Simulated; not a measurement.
`[NH2][Zr]([NH2])([OH])[OH]` + CH₄ → `[CH3][Zr]([NH2])([OH])[OH]` + NH₃  (formal exchange of groups at a Zr–N bond)

Computed with an electronic-structure code on PBE0-D4/def2-TZVP structures; ΔE is electronic, products minus reactants. CBS: MP2 limit from def2 TZ/QZ plus the TZ coupled-cluster correction, frozen cores. This one scheme is used for every species. def2 core potentials past Kr. For Zr outer-core shells are correlated without core-valence functions, which leaves a few kJ/mol of doubt a bond. One conformer a species, not always the lowest.

| level | ΔE (eV) |
| --- | --- |
| CCSD(T)/def2-TZVPP | 1.05 |
| HF/def2-QZVPP | 1.13 |

Problem. What does CCSD(T)/CBS give? (An estimate is asked.)

Solution. Computed: +1.03 eV. The listed levels differ from it by 0.02, 0.10 eV.

Largest T1 diagnostic among the species: 0.016.

At CCSD(T), def2-SVP lies +0.11 eV from the extrapolated value and def2-TZVPP +0.01 eV. In def2-TZVPP, CCSD(T) changes the Hartree–Fock value by −0.09 eV (the triples alone add −0.00 eV) and MP2 changes it by −0.06 eV. Leaving LDA and LC-ωPBE aside and taking each functional with its dispersion term where it has one, the values, not all of them listed here, spread over 0.07 eV, from HSE06-D4 to CAM-B3LYP-D4.

CCSD(T)/CBS has its own doubt, a few kJ/mol and more with outer-core shells, so smaller differences from it don't rank the levels.

Wall-clock times of runs on species here: PBE0-D4/def2-TZVP vibrational analysis (4 runs), 1.7 s to 2.7 min each. They ran on 2 to 4 threads of AMD EPYC 7R13 or Arm Neoverse V1 (where recorded), plus one NVIDIA H100 GPU for one of the runs. Some shared hosts and GPUs; development build.
